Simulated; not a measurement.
Pu LXXXIX, configuration [He] 2s2 2p2.

Calculated with a radial shooting solver on a logarithmic mesh with Libxc functionals: scalar-relativistic Kohn-Sham, LDA (Slater exchange, Perdew-Wang correlation), spin-unpolarised, spherical densities, point nucleus.

Energy parts (eV):
part                      energy
total                 -404550.30
kinetic                531527.49
electron-nucleus      -946121.06
Hartree                 13096.21
exchange-correlation    -3052.93

Orbitals (lengths in bohr, moments of r in powers of bohr):
orbital  occ.  eigenvalue (eV)      <r>       <r^4>
1s          2        -133756.6  0.01317   1.717e-07
2s          2        -33214.29  0.05396  0.00002074
2p          2        -29261.66  0.05008  0.00001832
3s          0        -13923.46   0.1287   0.0005265
3p          0        -12766.41   0.1291   0.0005647
3d          0        -12125.13   0.1136   0.0003594

The highest occupied level is 2p at -29262 eV. The density falls to 0.001 e/bohr^3 at r = 0.23 bohr. Summed over all electrons, <r^2> = 0.01353 bohr^2, which gives a Langevin (diamagnetic) susceptibility term of -0.0107 x 10^-6 cm^3/mol.

The run behind this took 0.07 s (wall time) on one thread (processor not recorded).
